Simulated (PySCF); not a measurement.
One of the candidates below gave these computed data.

All candidates are C4H11P3.

- Rotational structure: rotational constants A, B, C: 2.467, 0.927, 0.783 GHz [GFN2-xTB]
- 13C NMR: chemical shifts (computed TMS as zero) by class: 46.6 (1 C), 33.7 (1 C), 20.2 (1 C), 15.2 (1 C) ppm [GIAO PBE0/pcSseg-1]
- 1H NMR: chemical shifts (computed TMS as zero) by class: 1.77 (1 H), 1.31 (1 H), 1.23 (3 H), 0.95 (3 H), 0.75 (2 H), -0.65 (1 H) ppm [GIAO PBE0/pcSseg-1]
- UV, strongest line: among the 8 lowest singlet transitions: S8 at 6.41 eV (194 nm, f = 0.057) [TDDFT CAM-B3LYP/def2-SVPD]
- Polarisability: 123.2 au [CAM-B3LYP/def2-SVPD]
- Triplet: lowest triplet excitation (Tamm–Dancoff): 4.62 eV [TDA CAM-B3LYP/def2-SVPD]
- Dipole: 0.66 D [CAM-B3LYP/def2-SVPD]
- NMR, other nuclei: isotropic shieldings of nuclei other than C and H, by class: 513 (1 P), 626 (2 P) ppm [GIAO PBE0/pcSseg-1]

Electronic properties: PySCF, gas phase, density fitting. Levels stand in brackets. The structure is a single GFN2-xTB conformer in the gas phase; no vibrational or solvent corrections. NMR classes are plain means over equivalent atoms (diastereotopic ones count apart unless rotation or inversion swaps them), as if these changed places fast.

Question: Which candidate is it?
A. `PP1CCPCC1`
B. `CC(C)(C)p1[pH][pH]1`
C. `CC[C@@H](C)p1[pH][pH]1`

Answer: C. It is `CC[C@@H](C)p1[pH][pH]1`. Numbering: `[CH3:1][CH2:2][C@@H:3]([CH3:4])[p:5]1[pH:6][pH:7]1`. 4 carbons fall into 4 classes; from least to most shielded: sp3 CH carbon [C3] (46.6 ppm), chain CH2 carbon [C2] (33.7 ppm), methyl carbon [C4] (20.2 ppm), methyl carbon [C1] (15.2 ppm). Hydrogen classes from least to most shielded: 1 H on a chain CH2 carbon, C2 (1.77 ppm), 1 H on a chain CH2 carbon, C2 (1.31 ppm), 3 H on a methyl carbon, C4 (1.23 ppm, a mean of values up to 0.7 ppm apart in this geometry), 3 H on a methyl carbon, C1 (0.95 ppm, a mean of values up to 0.7 ppm apart in this geometry), 2 H on 2 like atoms (ring phosphorus), P6/P7 (0.75 ppm), 1 H on an sp3 CH carbon, C3 (-0.65 ppm). The other shieldings belong to: 513 ppm, ring phosphorus [P5]; 626 ppm, ring phosphorus [P6/P7]. The optimised geometry has point group C1 and is an asymmetric top.

The others, at the same levels:
- `PP1CCPCC1` fails: it has 2 carbon classes against 4; its computed 13C shifts are 36.1 (2 C), 21.9 (2 C) ppm, 1H shifts are 3.29 (1 H), 2.33 (2 H), 1.86 (4 H), 1.82 (4 H) ppm and strongest line among the 8 lowest singlet transitions is S1 at 5.68 eV (218 nm, f = 0.167) (against S8 at 6.41 eV).
- `CC(C)(C)p1[pH][pH]1` fails: it has 2 carbon classes against 4; its computed 13C shifts are 31.0 (1 C), 30.7 (3 C) ppm, 1H shifts are 1.00 (9 H), -0.05 (2 H) ppm and rotational constant A is 2.362 GHz (against 2.467 GHz).

Each candidate is one conformer, not necessarily the lowest. Dipoles, sizes and rotational constants follow the conformer. The torsions of the flexible species, by atom-mapped SMILES:
- `[CH3:1][CH2:2][C@@H:3]([CH3:4])[p:5]1[pH:6][pH:7]1`: C1–C2–C3–C4 67°, C2–C3–P5–P6 149°
- `[CH3:1][C:2]([CH3:3])([CH3:4])[p:5]1[pH:6][pH:7]1`: C1–C2–P5–P6 127°

The conformers of `PP1CCPCC1` aren't listed.

Run times: 6 timed runs behind this (inputs of 18 atoms) needed 30 s to 2.3 min of wall time each (median 78 s), on one thread of various Arm Neoverse processors (where recorded). Among them: PBE0/pcSseg-1 NMR shielding (3 runs), 30 to 87 s each; TDDFT CAM-B3LYP/def2-SVPD (2 runs), 49 s to 2.3 min each. The times give a sense of scale, and aren't a controlled comparison. Some hosts were shared with other jobs, which can slow a run.
